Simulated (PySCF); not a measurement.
Compounds:
1. SMILES C=CN(C)[SiH](P)P, C₃H₁₁NP₂Si
2. SMILES O=CN[C@@H]1C=C[C@H]1F, C₅H₆FNO
3. SMILES N#CCC(=O)[SiH3], C₃H₅NOSi
4. `c1c(C#C)ccpc1C(C)=O`, C₉H₇OP
5. `O=C/C(=C/C(F)(F)F)O[SiH3]`, C₄H₅F₃O₂Si
6. `FC1CC1`, C₃H₅F

Calculated, not measured (PySCF 2.14.0 with density-fitted response routines): structure optimised with GFN2-xTB, PBE0/pcSseg-1 with gauge-including orbitals. One conformer, fast rotation and ring inversion assumed for equivalent nuclei, no solvent, non-relativistic Hamiltonian.

Scale: 1H (σref 31.72), 13C (σref 186.93) against TMS (reference shieldings calculated alike). Acid and N–H amide carbonyl carbons lie up to 10 ppm further downfield in solution (hydrogen bonding). Shifts are as computed. Against solution values, carbons near 30 ppm lie about +3 ppm off and those near 130 ppm about +5 ppm. Of 1211 compounds with measured shifts, 218 miss one by over three times the rms of a fit or turn the order of signals round; such compounds aren't used in these exercises. OH and NH positions are gas-phase values without hydrogen bonding to other molecules.

Problem. Which show a 13C signal above 185 ppm?

Solution. 3 (233.3: carbonyl carbon); 4 (201.6: ketone carbonyl carbon); 5 (190.5: aldehyde carbonyl carbon).

Problem. Which show a 1H signal above 9 ppm from a carbon-bound hydrogen?

Solution. 4 (9.41: hydrogen on an aromatic CH); 5 (9.93: hydrogen on an aldehyde carbonyl carbon).

Problem. Which give exactly 2 13C signals?

Solution. 6 (δ 71.1, 6.8).

Cost: 6 timed runs behind this (PBE0/pcSseg-1 NMR shielding; inputs of 9 to 18 atoms) needed 6.7 to 77 s of wall time each (median 51 s), on one thread of various Arm Neoverse and Intel Xeon processors (where recorded). Some hosts were shared with other jobs.
